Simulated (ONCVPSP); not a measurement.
How hard is this Ru ONCV potential?

```json
{
 "Element": "Ru (Z = 44)",
 "Generator": "ONCVPSP 4.0.1",
 "Type": "optimised norm-conserving Vanderbilt (ONCV)",
 "Functional": "Wu-Cohen",
 "Relativity": "non-relativistic",
 "Frozen core": "[Ar] 3d10",
 "Valence charge": "16",
 "Reference configuration": "4s2 4p6 4d7 5p1",
 "Partial waves": "4s: rc 1.70 bohr, ncon 4, nbas 7, qcut 9.2 1/bohr, 2 projectors, debl 0.3 Ha; 4p+5p: rc 1.65 bohr, ncon 3, nbas 7, qcut 9.8 1/bohr, 2 projectors; 4d: rc 1.50 bohr, ncon 4, nbas 8, qcut 7.4 1/bohr, 2 projectors, debl 0.2 Ha",
 "Local potential": "polynomial inside 1.45 bohr (lpopt 5, dvloc0 4 Ha)",
 "Core correction": "polynomial model core, fcfact 0.3"
}
```

In the s channel the program set the typed energies aside and used -2.683, 0.250 Ha. In the d channel the program set the typed energies aside and used -0.258, 0.250 Ha.

Q: For each optimised wave give the share of its norm inside rc, the residual kinetic energy above qcut (Ha) and the cutoffs (Ha) for errors of 10, 1, 0.1 and 0.01 mHa per electron.

A:

| wave | norm inside rc | residual KE | 10 mHa | 1 mHa | 0.1 mHa | 0.01 mHa |
| --- | --- | --- | --- | --- | --- | --- |
| 4s | 0.948 | 7.1e-08 | 19.4 | 25.5 | 30.4 | 34.5 |
| s projector 2 | 0.037 | 1.6e-08 | 13.2 | 21.3 | 27.5 | 32.5 |
| 4p | 0.886 | 4.2e-08 | 11.5 | 26.4 | 33.4 | 38.5 |
| 5p | 0.018 | 2.9e-09 | 6.8 | 10.7 | 25.4 | 33.0 |
| 4d | 0.505 | 1.5e-04 | 18.4 | 23.5 | 29.9 | 94.2 |
| d projector 2 | 0.064 | 3.0e-05 | 13.9 | 20.1 | 25.1 | 31.4 |

The occupied waves need 26 Ha and 33 Ha for 1 and 0.1 mHa.

Timing: the ONCVPSP run behind this took 5.8 s on one thread (processor not recorded).
